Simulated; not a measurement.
Numerical settings for neutral copernicium, [Rn] 5f14 6d10 7s2. All-electron calculation, scalar-relativistic Kohn-Sham, BLYP, spin-polarised, spherical densities, finite nucleus; Fermi nuclear charge, rms radius 6.07 fm (estimated from 0.836 A^(1/3) + 0.57 fm). Program: a radial shooting solver on a logarithmic mesh with Libxc functionals. The defaults (mesh step 0.008 in ln r, mesh end at 40 bohr or more with all orbitals vanishing there, Anderson mixing 0.5 over 9 steps, residual threshold near 1e-9 with the energy settled to 1e-9 hartree or 1e-11 of itself, here a cap of 60 iterations) give E = -46910.729 hartree and 6d at -7.943 eV in 14 iterations. Run on one thread of a shared host, so times are rough (Intel(R) Xeon(R) 6975P-C): 0.3 s of CPU time, 0.3 s wall, 14 iterations on 2440 mesh points. Changes against that run (0 stands for a change within the tolerance of the run):

mesh step in ln r 0.005: iterations 15; converged yes; E (mhartree) 0; e(6d) (meV) 0; CPU (s) 0.49
mesh step in ln r 0.05: iterations 14; converged yes; E (mhartree) +0.916; e(6d) (meV) -0.0318; CPU (s) 0.07
mesh step in ln r 0.12: iterations 2; converged no; E (mhartree) diverged; CPU (s) 0.01
mesh end (bohr) 400: iterations 14; converged yes; E (mhartree) 0; e(6d) (meV) 0; CPU (s) 0.32
mesh end (bohr) 1: iterations 14; converged level above zero; E (mhartree) +5.36e+05; e(6d) (meV) +9.01e+05; CPU (s) 0.45
residual threshold 0.001: iterations 11; converged yes; E (mhartree) 0; e(6d) (meV) -0.113; CPU (s) 0.28
residual threshold 0.1: iterations 11; converged yes; E (mhartree) 0; e(6d) (meV) -0.113; CPU (s) 0.31
mixing 2.5: iterations 19; converged yes; E (mhartree) 0; e(6d) (meV) 0; CPU (s) 0.43
linear mixing, mixing 0.2: iterations 60; converged no; E (mhartree) -0.00687; e(6d) (meV) -0.00676; CPU (s) 1.1
linear mixing, mixing 0.5: iterations 31; converged yes; E (mhartree) 0; e(6d) (meV) 0; CPU (s) 0.51
mixing history 2: iterations 23; converged yes; E (mhartree) 0; e(6d) (meV) 0; CPU (s) 0.4
iteration cap 8: iterations 8; converged no; E (mhartree) +0.0159; e(6d) (meV) +4.86; CPU (s) 0.19

Settled on a wrong energy, with an occupied level pushed above zero by the early mesh end: mesh end (bohr) 1 (+536 hartree). Apart from these: no run marked as converged misses the energy by more than 1 mhartree. A mesh that ends early acts as a hard wall.
